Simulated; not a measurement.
Se2+, configuration [Ar] 3d9.5 4s2 4p2 5p0.5 (fractional occupations, a model configuration).

Calculated with a radial shooting solver on a logarithmic mesh with Libxc functionals: non-relativistic Kohn-Sham, r2SCAN, spin-polarised, spherical densities, point nucleus; open shells are filled with parallel spins first; meta-GGA in the generalised Kohn-Sham scheme.

Energy parts (eV):
total: -65280.734
kinetic: 65243.203
electron-nucleus: -155125.342
Hartree: 26941.156
exchange-correlation: -2339.750

Orbitals (lengths in bohr, moments of r in powers of bohr):
| orbital | occ. | eigenvalue (eV) | <r^2> |
|---|---|---|---|
| 1s up | 1 | -12368.22 | 0.002713 |
| 1s down | 1 | -12367.98 | 0.002713 |
| 2s up | 1 | -1610.042 | 0.04701 |
| 2s down | 1 | -1609.320 | 0.04698 |
| 2p up | 3 | -1447.132 | 0.03650 |
| 2p down | 3 | -1446.459 | 0.03648 |
| 3s up | 1 | -245.1750 | 0.3877 |
| 3s down | 1 | -244.0249 | 0.3883 |
| 3p up | 3 | -188.4350 | 0.4066 |
| 3p down | 3 | -187.2143 | 0.4069 |
| 3d up | 5 | -88.6606 | 0.4683 |
| 3d down | 4.5 | -87.2889 | 0.4655 |
| 4s up | 1 | -43.2327 | 3.135 |
| 4s down | 1 | -39.8953 | 3.150 |
| 4p up | 2 | -30.5298 | 4.055 |
| 4p down | 0 | -27.1520 | 4.028 |
| 4d up | 0 | -13.2231 | 9.453 |
| 4f up | 0 | -5.0523 | 40.61 |
| 5s up | 0 | -12.7417 | 19.60 |
| 5p up | 0.5 | -9.9877 | 26.02 |

The highest occupied level is 5p up at -9.988 eV. The configuration is held as typed, so some empty levels lie below it. Virial ratio -V/T = 2.00058. Spin moment in Bohr magnetons: 3. Summed over all electrons, <r^2> = 35.38 bohr^2, which gives a Langevin (diamagnetic) susceptibility term of -28 x 10^-6 cm^3/mol. The electron density at the nucleus is 2.708e+04 e/bohr^3. The spin density at the nucleus is -0.3455 e/bohr^3 (1s -0.2987, 2s -0.4899, 3s 0.8085, 4s -0.3654), a Fermi contact field of -18.1 T. The density falls to 0.001 e/bohr^3 at r = 3.86 bohr.

Time and hardware: the run behind this took 0.23 s on one thread (processor not recorded).
